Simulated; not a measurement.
Ionisation ladder of americium, from Am44+ to Am65+. Each ion is in the ground configuration listed by NIST, and IE = E(next ion) - E(this ion). All-electron calculation, scalar-relativistic Kohn-Sham, PBE, spin-unpolarised, spherical densities, point nucleus. Program: a radial shooting solver on a logarithmic mesh with Libxc functionals.

| species | configuration | IE, Delta-SCF (eV) | -e(HOMO) (eV) | HOMO | <r> HOMO (bohr) | IE, NIST (eV) | kind | error (eV) |
|---|---|---|---|---|---|---|---|---|
| Am44+ | [Kr] 4d10 4f5 | 2168.9 | 2131.2 | 4f | 0.292 | 2160 | theory | +8.9 |
| Am45+ | [Kr] 4d10 4f4 | 2246.6 | 2208.4 | 4f | 0.290 | 2240 | theory | +6.6 |
| Am46+ | [Kr] 4d10 4f3 | 2325.3 | 2286.6 | 4f | 0.287 | 2320 | theory | +5.3 |
| Am47+ | [Kr] 4d10 4f2 | 2404.9 | 2365.8 | 4f | 0.285 | 2410 | theory | -5.1 |
| Am48+ | [Kr] 4d10 4f1 | 2485.6 | 2446.0 | 4f | 0.282 | 2480 | theory | +5.6 |
| Am49+ | [Kr] 4d10 | 2904.4 | 2869.1 | 4d | 0.304 | 2874 | theory | +30.4 |
| Am50+ | [Kr] 4d9 | 2980.1 | 2944.5 | 4d | 0.302 | 2946 | theory | +34.1 |
| Am51+ | [Kr] 4d8 | 3056.3 | 3020.4 | 4d | 0.300 | 3021 | theory | +35.3 |
| Am52+ | [Kr] 4d7 | 3133.0 | 3096.9 | 4d | 0.299 | 3101 | theory | +32.0 |
| Am53+ | [Kr] 4d6 | 3210.4 | 3174.0 | 4d | 0.297 | 3178 | theory | +32.4 |
| Am54+ | [Kr] 4d5 | 3288.3 | 3251.6 | 4d | 0.296 | 3251 | theory | +37.3 |
| Am55+ | [Kr] 4d4 | 3366.7 | 3329.7 | 4d | 0.294 | 3402 | theory | -35.3 |
| Am56+ | [Kr] 4d3 | 3445.6 | 3408.4 | 4d | 0.292 | 3479 | theory | -33.4 |
| Am57+ | [Kr] 4d2 | 3525.1 | 3487.6 | 4d | 0.291 | 3563 | theory | -37.9 |
| Am58+ | [Kr] 4d1 | 3605.0 | 3567.3 | 4d | 0.289 | 3641 | theory | -36.0 |
| Am59+ | [Kr] | 4057.2 | 4020.7 | 4p | 0.291 | 3956 | theory | +101.2 |
| Am60+ | [Ar] 3d10 4s2 4p5 | 4136.8 | 4100.2 | 4p | 0.290 | 4033 | theory | +103.8 |
| Am61+ | [Ar] 3d10 4s2 4p4 | 4216.7 | 4179.9 | 4p | 0.289 | 4115 | theory | +101.7 |
| Am62+ | [Ar] 3d10 4s2 4p3 | 4296.7 | 4259.8 | 4p | 0.288 | 4191 | theory | +105.7 |
| Am63+ | [Ar] 3d10 4s2 4p2 | 4376.7 | 4339.8 | 4p | 0.286 | 4642 | theory | -265.3 |
| Am64+ | [Ar] 3d10 4s2 4p1 | 4456.9 | 4419.8 | 4p | 0.285 | 4733 | theory | -276.1 |
| Am65+ | [Ar] 3d10 4s2 | 4990.4 | 4951.1 | 4s | 0.272 | 4960 | theory | +30.4 |

Reference values: NIST Atomic Spectra Database (exp. = measured, semi-emp. = semi-empirical, theory = theoretical value adopted there). The ionisation energy per charge of the ion left behind rises most, in proportion, at Am49+ ([Kr] 4d10), from 50.726 to 58.088 eV. Spin polarisation and multiplet splitting are left out, so open shells lie too high by an amount that depends on their filling. Spin-orbit splitting is averaged out at the scalar-relativistic level.

Beside tabulated values, note that spin-unpolarised runs miss the spin-polarisation part of the exchange energy of open shells, and scalar-relativistic runs lack spin-orbit coupling.

Run times: 23 timed runs behind this took 0.14 to 0.23 s of wall time each (median 0.16 s), on one thread (processor not recorded).
